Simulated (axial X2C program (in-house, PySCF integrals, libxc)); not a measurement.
**Levels of LvS⁻ by electron attachment to LvS (EOM-EA-CCSD)**

Calculated with an axial X2C code built on PySCF integrals: two-component X2C with atomic mean-field Coulomb and Gaunt terms, Gaussian nuclei, basis Lv dyall-acv3z, S dyall-av3z with contracted cores.

R = 2.430 Å (0.960 times 2.531 Å, the PBE0 minimum at charge 0 for the lowest determinant).

Levels of LvS⁻ obtained by attaching an electron to LvS:

```tsv
Ω	binding energy (eV)	above lowest (cm⁻¹)	attached spinor	one-particle weight
3/2	0.738	0	65% Lv pπ, 14% S pπ, 12% Lv dπ	0.96
1/2	0.215	4221	47% Lv sσ, 40% Lv pσ, 7% S pσ	0.98
1/2	-0.604	10824	80% Lv pπ, 6% Lv sσ	0.99
1/2	-0.890	13135	37% Lv pσ, 35% Lv sσ, 15% Lv dσ	0.98
3/2	-0.971	13788	96% Lv pπ	0.99
1/2	-1.537	18348	51% Lv pσ, 20% S pσ, 12% Lv pπ	0.97
1/2	-2.231	23952	43% Lv dσ, 40% S pσ	0.98
```

Negative binding energies belong to unbound states, resonances or levels that the basis set holds; within some tenths of an eV of zero the sign is not settled.

This point took 14 s on 1 thread of Arm Neoverse V2 (shared host).

Reference electrons by ω block (each with its −ω partner): 1/2: 37, 3/2: 19, 5/2: 8, 7/2: 2. 12 electrons of LvS correlated (inner shells frozen), 92 natural virtual spinors (a truncated set); levels can be off by some tenths of an eV. Roots sought by Ω: (1/2: 5, 3/2: 4, 5/2: 2, 7/2: 1); the list ends where they run out and leaves out roots under 60 % one-particle weight. The solver can skip a root, and states that need a further excitation, which the method places far too high, are missing though they may lie low or lowest. T1 of the reference 0.030 (Lee–Taylor). Number of frozen shells: Lv 6 s, 5 p, 4 d, 2 f; S 2 s, 1 p. Large amplitudes in the reference (orbital relaxation or multireference character) lower the reliability.
